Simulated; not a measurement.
The structure below was handed to an optimiser as a first guess. PH4, start shape: square planar.

```xyz
5

P      0.0000     0.0000     0.0000
H      1.4423     0.0000     0.0000
H      0.0000     1.4423     0.0000
H     -1.4423     0.0000     0.0000
H      0.0000    -1.4423     0.0000
```
Charge 0, spin multiplicity 2.

Calculation: frozen-core CCSD(T)/def2-TZVP, unrestricted.

After 3 energy evaluations the energy has fallen by 0.06 kcal/mol and the intended bonds are there, in a shape that is square planar. The end point (D4h): first-order saddle, 2001i cm⁻¹. The lowest imaginary mode moves mainly H2, H3, H4, H5. The symmetry of the start probably held the run here.
Displaced along the imaginary mode, the structure relaxes by a further 21.3 kcal/mol and now the bonds are those of the previous point, in a shape that is four-coordinate with largest angles of 145° and 145° (now against before: sorted bond angles differing by up to 35°). The end point (D2d): first-order saddle, 1141i cm⁻¹. The lowest imaginary mode moves mainly H2, H3, H4, H5.
Pushed off the saddle, the structure relaxes by a further 13.7 kcal/mol and now the bonds are those of the previous point, in a shape that is four-coordinate with largest angles of 171° and 100° (now against before: H–P 1.41/1.52 against 1.43 Å; sorted bond angles differing by up to 45°). The end point (C2v): minimum.

Final geometry:
```xyz
5

P      0.0000     0.0000    -0.1156
H      1.0780     0.0000     0.7891
H      0.0000     1.5131    -0.2347
H     -1.0780     0.0000     0.7891
H      0.0000    -1.5131    -0.2347
```

At the end point <S²> of the reference = 0.78. Bonds are judged by distance (1.2 times the sum of covalent radii, 1.32 for bridging hydrogen, 1.5 where pieces are held stiffly; atoms across a flat four-ring of two O, N, S or halogen bridges, and doubly bridged s-block atoms, are not joined).
